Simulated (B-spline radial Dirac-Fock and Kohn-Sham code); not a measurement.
These are calculated numbers from a radial atomic solver; the model is ΔSCF Dirac-Fock with Breit, self-energy and vacuum polarisation, finite nucleus, configuration average. Free neutral atoms.

**Question.** Order these X-ray lines by photon energy, lowest first.
A. Sb Lη
B. Cd Lγ5
C. Os Mγ
D. Pd Lγ5
E. I Lβ3
F. Cm Mα2

**Answer.** C (2182.5 eV), D (3237.6 eV), A (3434.1 eV), F (3523.7 eV), B (3612.0 eV), E (4317.2 eV).
